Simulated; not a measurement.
Species: the radium ion Ra5+. Configuration: [Hg] 6p3.

All-electron calculation, scalar-relativistic Kohn-Sham, PBE, spin-polarised, spherical densities, finite nucleus; open shells are filled with parallel spins first (spin-orbit coupling, left out, can overturn this in heavy ions); Fermi nuclear charge, rms radius 5.7211 fm. Program: a radial shooting solver on a logarithmic mesh with Libxc functionals.

Energy parts (eV):
| part | energy |
|---|---|
| total | -679129.32 |
| kinetic | 784295.40 |
| electron-nucleus | -1703087.23 |
| Hartree | 251487.74 |
| exchange-correlation | -11825.23 |

Orbitals (lengths in bohr, moments of r in powers of bohr; <r^-3> diverges for s and p1/2):
orbital  occ.  eigenvalue (eV)      <r^2>  <r^-3>
1s up       1        -104172.3  0.0002963       -
1s down     1        -104172.2  0.0002963       -
2s up       1        -19189.13   0.004453       -
2s down     1        -19189.08   0.004453       -
2p up       3        -16185.79   0.003896   39410
2p down     3        -16185.71   0.003896   39410
3s up       1        -4799.040    0.02853       -
3s down     1        -4798.970    0.02853       -
3p up       3        -3954.790    0.03012    9394
3p down     3        -3954.711    0.03012    9394
3d up       5        -3169.561    0.02502    1084
3d down     5        -3169.486    0.02502    1084
4s up       1        -1216.181     0.1334       -
4s down     1        -1216.064     0.1334       -
4p up       3        -939.7698     0.1543    2407
4p down     3        -939.6466     0.1543    2407
4d up       5        -643.8416     0.1699   250.6
4d down     5        -643.7045     0.1699   250.6
4f up       7        -324.0130     0.1770   54.35
4f down     7        -323.8649     0.1770   54.37
5s up       1        -293.2562     0.5976       -
5s down     1        -292.9318     0.5974       -
5p up       3        -210.5793     0.7629   528.3
5p down     3        -210.2472     0.7608   528.6
5d up       5        -119.8586      1.114   42.75
5d down     5        -119.2471      1.098   43.22
6s up       1         -83.2973      2.851       -
6s down     1         -80.6620      2.819       -
6p up       3         -62.5206      3.934   97.42
6p down     0         -59.5723      3.964   98.11

The highest occupied level is 6p up at -62.521 eV. The density falls to 0.001 e/bohr^3 at r = 3.38 bohr. Summed over all electrons, <r^2> = 40.19 bohr^2, which gives a Langevin (diamagnetic) susceptibility term of -31.8 x 10^-6 cm^3/mol. Spin moment in Bohr magnetons: 3. For comparison, the ionisation energy in NIST's Atomic Spectra Database is 64 eV (theoretical). In exact Kohn-Sham theory the highest level is minus the ionisation energy, but local and semilocal functionals leave it too shallow, through self-interaction and a potential that decays too fast; potentials with the right tail come closer. The electron density at the nucleus is 4.848e+06 e/bohr^3 (large components only). The spin density at the nucleus is -30.59 e/bohr^3 (1s -3.30, 2s 1.09, 3s 1.18, 4s 0.63, 5s 1.90, 6s -32.08).

The calculation behind this took 0.28 s of wall time on one thread (processor not recorded).
